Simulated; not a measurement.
Species: Th. Configuration: [Rn] 6d2 7s2. Calculated with a radial shooting solver on a logarithmic mesh with Libxc functionals: scalar-relativistic Kohn-Sham, PBEsol, spin-polarised, spherical densities, finite nucleus; open shells are filled with parallel spins first (spin-orbit coupling, left out, can overturn this in heavy ions); Fermi nuclear charge, rms radius 5.7848 fm; hard spherical wall at 1.5 bohr.

Unscreened Slater integrals over Kohn-Sham orbitals (eV). They are taken over the spin-up orbitals. Empty in this configuration: 7p.

integral    value
F0(7s,7s)  27.391
F0(7s,6d)  27.284
G2(7s,6d)  3.8790
F0(7s,6p)  26.727
G1(7s,6p)  3.2652
F0(7s,6s)  26.392
G0(7s,6s)  2.6521
F0(7s,7p)  27.609
G1(7s,7p)  16.403
F0(6d,6d)  27.384
F2(6d,6d)  12.791
F4(6d,6d)  8.6958
F0(6d,6p)  26.814
F2(6d,6p)  12.776
G1(6d,6p)  16.338
G3(6d,6p)  9.9475
F0(6d,6s)  26.443
G2(6d,6s)  10.630
F0(6d,7p)  27.513
F2(6d,7p)  12.153
G1(6d,7p)  3.5374
G3(6d,7p)  3.4490
F0(6p,6p)  26.346
F2(6p,6p)  12.968
F0(6p,6s)  26.044
G1(6p,6s)  16.254
F0(6p,7p)  26.934
F2(6p,7p)  12.197
G0(6p,7p)  2.8878
G2(6p,7p)  3.4960
F0(6s,6s)  25.808
F0(6s,7p)  26.579
G1(6s,7p)  3.9660
F0(7p,7p)  27.854
F2(7p,7p)  12.414

Derived for the open shells (J is the average intra-shell exchange parameter used in DFT+U). 6d: Racah B = F2/49 - 5 F4/441 = 0.1625 eV, C = 35 F4/441 = 0.6901 eV, C/B = 4.25, F4/F2 = 0.680, J = (F2 + F4)/14 = 1.535 eV.

Timing: the calculation behind this took 0.38 s of wall time on one thread (processor not recorded).
